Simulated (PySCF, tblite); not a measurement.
Isomers of C7H6F4. Computed values, GFN2-xTB/tblite, gas phase, harmonic and unscaled. Against measured fundamentals such values can be off by several per cent, at times by over 20. One conformer each.

Electronic energies: PBE0-D3(BJ)/def2-SVP at its own geometries (PySCF, gas phase).

| SMILES | electronic energy, lowest = 0 (kcal/mol) |
| --- | --- |
| F[C@@H]1C=C(C(F)(F)F)[C@H]2C[C@@H]12 | 6.7 |
| C[C@@H](C#CCF)C(F)=C(F)F | 69.8 |
| F[C@@H]1C=C(C(F)(F)F)[C@@H]2C[C@H]12 | 7.8 |
| F[C@@H]1C=CCC=C1C(F)(F)F | 0.0 |

Question: How do GFN2-xTB zero-point energies change the relative energies?

Answer: 
```tsv
SMILES	ZPE (kcal/mol)	of it from modes above 1550 cm⁻¹	electronic (kcal/mol)	with ZPE, lowest = 0 (kcal/mol)	lowest mode (cm⁻¹)	rings
F[C@@H]1C=CCC=C1C(F)(F)F	71.9	30.7	0.0	0.0	14	1
F[C@@H]1C=C(C(F)(F)F)[C@H]2C[C@@H]12	72.5	28.8	6.7	7.3	24	2
F[C@@H]1C=C(C(F)(F)F)[C@@H]2C[C@H]12	72.5	28.8	7.8	8.5	23	2
C[C@@H](C#CCF)C(F)=C(F)F	70.3	31.6	69.8	68.2	5i	0
```

The zero-point energies span 2.2 kcal/mol, from `C[C@@H](C#CCF)C(F)=C(F)F` to `F[C@@H]1C=C(C(F)(F)F)[C@@H]2C[C@H]12`. Slightly imaginary modes are left out of the zero-point energy: `C[C@@H](C#CCF)C(F)=C(F)F` 4.5i cm⁻¹. The order is unchanged.

Question: And how do the electronic energies of GFN2-xTB itself compare?

Answer: `F[C@@H]1C=CCC=C1C(F)(F)F` 1.4; `F[C@@H]1C=C(C(F)(F)F)[C@H]2C[C@@H]12` 0.0; `F[C@@H]1C=C(C(F)(F)F)[C@@H]2C[C@H]12` 0.9; `C[C@@H](C#CCF)C(F)=C(F)F` 43.7 kcal/mol, lowest = 0. Against the energies above, taken from the same isomer `F[C@@H]1C=CCC=C1C(F)(F)F`, the largest difference is 27.5 kcal/mol. The two levels were optimised apart and needn't hold the same conformer.

Wall times with 17 atoms in the input: PBE0-D3(BJ)/def2-SVP geometry optimisation in PySCF (4 runs), 66 to 93 s each. They ran on 2 threads of various AMD EPYC and Intel Xeon processors. The times give a sense of scale. The hosts were shared, so the times are rough.
